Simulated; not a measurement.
`O=C([SiH3])O[SiH3]` + `FB[SiH2]S` → `FB[SiH2][SiH3]` + `O=C(S)O[SiH3]`  (redistribution)

Program: an electronic-structure code. Geometries: PBE0-D4/def2-TZVP. ΔE: electronic, gas phase. CCSD(T)/CBS adds triple-zeta CCSD(T) − MP2 to the extrapolated MP2 energy (def2 sets, frozen cores). Functionals use def2-TZVPP. Each species was taken in one conformer, which may not be the lowest.

| level | ΔE (kJ/mol) |
| --- | --- |
| B2PLYP | 52.6 |
| CCSD/def2-TZVPP | 53.3 |

**Question.** What does CCSD(T)/CBS give? (Best estimate.)

**Answer.** The program gave: +54.6 kJ/mol. The listed levels differ from it by -2.0, -1.3 kJ/mol.

Largest T1 diagnostic among the species: 0.016.

From PBE to PBE0 (25 % exact exchange), in def2-TZVPP and without D4, ΔE moves by +3.4 kJ/mol. In def2-TZVPP, CCSD(T) changes the Hartree–Fock value by −10.5 kJ/mol (the triples alone add −2.0 kJ/mol) and MP2 changes it by −5.7 kJ/mol.

CCSD(T)/CBS has its own doubt, a few kJ/mol and more with outer-core shells, so smaller differences from it don't rank the levels.

Wall-clock times of runs on species here (8 to 11 atoms): PBE0-D4/def2-TZVPP single point (4 runs), 2.4 to 5.5 s each; PBE0-D4/def2-TZVP vibrational analysis (3 runs), 92 s to 2.8 min each. They ran on 2 to 4 threads of Arm Neoverse V1 or Arm Neoverse V2. The hosts were shared, and the program was a development build.
